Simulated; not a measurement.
Reactions of `CC1[SiH2]S1`.

Computed with an electronic-structure code on PBE0-D4/def2-TZVP structures; ΔE is electronic, products minus reactants. CCSD(T)/CBS adds triple-zeta CCSD(T) − MP2 to the extrapolated MP2 energy (def2 sets, frozen cores). This one scheme is used for every species. DFT in def2-TZVPP. One conformer a species, not always the lowest.

```json
{"reaction": "`CC1[SiH2]S1` → `C[Si]SC`", "CCSD(T)/CBS(def2) (kJ/mol)": "8"}
{"reaction": "`CC1[SiH2]S1` → `C1CS[SiH2]1`", "CCSD(T)/CBS(def2) (kJ/mol)": "?"}
{"reaction": "`CC1[SiH2]S1` → `S[SiH]1CC1`", "CCSD(T)/CBS(def2) (kJ/mol)": "19"}
{"reaction": "`CC1[SiH2]S1` → `C[SiH]1CS1`", "CCSD(T)/CBS(def2) (kJ/mol)": "-45"}
```

Question: Fill in the missing values. (Estimate.)

Answer: Computed: `CC1[SiH2]S1` → `C1CS[SiH2]1`: -30.7 kJ/mol.

Largest T1 diagnostic: 0.014, for `C[Si]SC`.

Wall-clock times of runs on species here: PBE0-D4/def2-TZVP vibrational analysis (4 runs), 2.9 to 3.6 min each. They ran on 2 threads of Arm Neoverse V1 or Intel Xeon at 2.6 GHz. Shared hosts; development build.
